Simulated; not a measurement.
Question: Species: the californium ion Cf47+. Configuration: [Kr] 4d10 4f5. Method: scalar-relativistic Kohn-Sham, BLYP, spin-polarised, spherical densities, finite nucleus; open shells are filled with parallel spins first (spin-orbit coupling, left out, can overturn this in heavy ions); Fermi nuclear charge, rms radius 5.84 fm (estimated from 0.836 A^(1/3) + 0.57 fm); computed with a radial shooting solver on a logarithmic mesh with Libxc functionals. Some entries of the table are withheld. Estimate them.

orbital,occ.,eigenvalue (hartree),r(max) (bohr)
1s down,1,-5056.756,0.007212
1s up,1,-5056.756,0.007212
2s up,1,-1031.423,0.04370
2s down,1,-1031.410,0.04370
2p up,3,-851.3745,0.03806
2p down,3,-851.3621,0.03806
3s up,1,-321.7714,0.1240
3s down,1,-321.4421,0.1240
3p up,3,-272.3286,0.1283
3p down,3,-271.9710,0.1282
3d up,5,-233.8511,0.1051
3d down,5,-233.5726,0.1050
4s up,1,-134.8274,0.2694
4s down,1,-134.3629,0.2695
4p up,3,-117.6733,(1)
4p down,3,-117.2508,(2)
4d up,5,-102.6164,0.2862
4d down,5,-102.1942,0.2864
4f up,5,-88.55564,0.2375
4f down,0,-88.04543,0.2379

Answer: 
(1) 4p up r(max) (bohr): 0.2881
(2) 4p down r(max) (bohr): 0.2883

Cost: the calculation behind this took 0.2 s on one thread (processor not recorded).
